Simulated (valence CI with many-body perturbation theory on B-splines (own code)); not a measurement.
## Level structure of Sg100+

Method: valence CI with perturbative core correlation (CI+MBPT): four valence electrons over a frozen Dirac-Fock core [He], radial functions for each j: 9 s, 9 p, 8 d, 6 f, 3 g, 1 h, with the one-electron correlation potential Σ1, the two-electron term Σ2, the three-electron term Σ3, Breit, model QED; selected CI, second order for the rest, scaled by the run's own slope (own B-spline code, finite nucleus).

The last digits are not significant, and no measured levels were compared; by estimate large intervals hold to a few tenths of a per cent, small ones and those within an open d or f shell to about a per cent.

Levels 1 to 39 of 39, with energies above the lowest level, (2s^2 2p1/2^2) J=0. "Leading %" is the weight of the configuration and term that name the level; weights of strongly mixed levels are sums over their largest components and can fall short, so below about 35 % the name and the second component can differ from the true leading terms, or belong to a minority configuration. In the jj column 3d3/2^4 stands for four electrons in 3d with j = 3/2. Lifetimes count E1, E2, E3, M1 and M2 decay at the calculated energies, and are blank where another channel may lead or the interval is too uncertain; long ones can be off by a factor of two.

```
No.  Configuration  Term  J  E (eV)  Leading %    Second component      g  Lifetime                Leading jj
  1        2s2 2p2    3P  0       0         67     33 % 2s2 2p2 1S                       2s^2 2p1/2^2 (100 %)
  2        2s2 2p2    3P  1    8271        100                      1.435    334 fs  2s^2 2p1/2 2p3/2 (100 %)
  3        2s2 2p2    1D  2    8282         66     34 % 2s2 2p2 3P  1.080   12.1 ps  2s^2 2p1/2 2p3/2 (100 %)
  4         2s 2p3   3P°  2    8817         50     23 % 2s 2p3 5S°  1.421   11.0 ps  2s 2p1/2^2 2p3/2 (100 %)
  5         2s 2p3   1P°  1    8967         33     28 % 2s 2p3 3D°  1.094   1.59 fs  2s 2p1/2^2 2p3/2 (100 %)
  6        2s2 2p2    3P  2   16649         66     33 % 2s2 2p2 1D  1.254    103 fs       2s^2 2p3/2^2 (99 %)
  7        2s2 2p2    1S  0   16759         67     33 % 2s2 2p2 3P          99.6 fs       2s^2 2p3/2^2 (99 %)
  8         2s 2p3   5S°  2   17062         51     45 % 2s 2p3 3D°  1.509   6.29 fs  2s 2p1/2 2p3/2^2 (100 %)
  9         2s 2p3   3D°  3   17102        100                      1.242   6.68 fs  2s 2p1/2 2p3/2^2 (100 %)
 10         2s 2p3   3P°  0   17241        100                              2.07 fs  2s 2p1/2 2p3/2^2 (100 %)
 11         2s 2p3   1D°  2   17275         74     21 % 2s 2p3 3D°  0.996   1.06 fs  2s 2p1/2 2p3/2^2 (100 %)
 12         2s 2p3   3S°  1   17276         54     43 % 2s 2p3 3D°  1.274   1.05 fs  2s 2p1/2 2p3/2^2 (100 %)
 13         2s 2p3   3P°  1   17283         65     33 % 2s 2p3 1P°  1.218   1.96 fs  2s 2p1/2 2p3/2^2 (100 %)
 14            2p4    3P  2   17853         66         33 % 2p4 1D  1.258   1.08 fs    2p1/2^2 2p3/2^2 (99 %)
 15            2p4    1S  0   17964         66         34 % 2p4 3P          1.04 fs    2p1/2^2 2p3/2^2 (99 %)
 16         2s 2p3   3P°  2   25551         50     21 % 2s 2p3 5S°  1.406   2.11 fs        2s 2p3/2^3 (100 %)
 17         2s 2p3   1P°  1   25702         34     27 % 2s 2p3 3D°  1.104    882 as        2s 2p3/2^3 (100 %)
 18      2s2 2p 3s   3P°  0   25941        100                               609 as     2s^2 2p1/2 3s (100 %)
 19      2s2 2p 3s   3P°  1   25943         67  33 % 2s2 2p 3s 1P°  1.249    532 as     2s^2 2p1/2 3s (100 %)
 20      2s2 2p 3p    3D  1   26088         74   22 % 2s2 2p 3p 1P  0.581   37.2 fs  2s^2 2p1/2 3p1/2 (100 %)
 21            2p4    3P  1   26189        100                      1.435    702 as     2p1/2 2p3/2^3 (100 %)
 22      2s2 2p 3p    3P  0   26193         66   33 % 2s2 2p 3p 1S          19.4 fs   2s^2 2p1/2 3p1/2 (99 %)
 23            2p4    1D  2   26201         67         33 % 2p4 3P  1.077    710 as     2p1/2 2p3/2^3 (100 %)
 24      2s 2p2 3s    5P  1   26458         38   33 % 2s 2p2 3s 3S  1.928    608 as     2s 2p1/2^2 3s (100 %)
 25      2s 2p2 3s    3P  0   26536         66   32 % 2s 2p2 3s 1S           638 as      2s 2p1/2^2 3s (99 %)
 26      2s 2p2 3p   3P°  1   26624         33  19 % 2s 2p2 3p 5D°  1.260    346 as  2s 2p1/2^2 3p1/2 (100 %)
 27      2s 2p2 3p   3P°  0   26631         55  38 % 2s 2p2 3p 5D°          30.9 fs  2s 2p1/2^2 3p1/2 (100 %)
 28      2s2 2p 3p    3D  2   28576         50   33 % 2s2 2p 3p 1D  1.111   9.58 fs  2s^2 2p1/2 3p3/2 (100 %)
 29      2s2 2p 3p    3P  1   28579         50   30 % 2s2 2p 3p 3S  1.488   10.6 fs  2s^2 2p1/2 3p3/2 (100 %)
 30      2s2 2p 3d   3F°  2   28678         75  20 % 2s2 2p 3d 1D°  0.710    829 as  2s^2 2p1/2 3d3/2 (100 %)
 31      2s2 2p 3d   3D°  1   28705         50  33 % 2s2 2p 3d 1P°  0.821   90.3 as  2s^2 2p1/2 3d3/2 (100 %)
 32      2s 2p2 3p   3P°  2   29094         38  17 % 2s 2p2 3p 5P°  1.448   5.21 fs   2s 2p1/2^2 3p3/2 (98 %)
 33      2s 2p2 3p   3D°  1   29109         28  22 % 2s 2p2 3p 1P°  1.148    669 as  2s 2p1/2^2 3p3/2 (100 %)
 34      2s 2p2 3d    3D  1   29199         49   32 % 2s 2p2 3d 5F  0.480    866 as  2s 2p1/2^2 3d3/2 (100 %)
 35      2s 2p2 3d    3D  2   29202         30   16 % 2s 2p2 3d 3F  1.054    760 as  2s 2p1/2^2 3d3/2 (100 %)
 36      2s2 2p 3d   3F°  3   29222         45  33 % 2s2 2p 3d 1F°  1.065    148 as  2s^2 2p1/2 3d5/2 (100 %)
 37      2s2 2p 3d   3P°  2   29223         47  35 % 2s2 2p 3d 3D°  1.276    148 as   2s^2 2p1/2 3d5/2 (98 %)
 38      2s 2p2 3d    3D  3   29729         40   15 % 2s 2p2 3d 5D  1.292    148 as  2s 2p1/2^2 3d5/2 (100 %)
 39      2s 2p2 3d    3D  2   29752         27   23 % 2s 2p2 3d 3F  1.043    146 as  2s 2p1/2^2 3d5/2 (100 %)
```

The ionisation energy to 2s2 2p 2P°_1/2 of the next ion comes out as 44926 eV (NIST: 44900 ± 500 eV (theoretical)). All 39 levels together are meant to be complete up to 29854 eV.

Cost: the run behind this took 18 s of wall time on one thread of Arm Neoverse V1. The host was shared, so the time is rough.
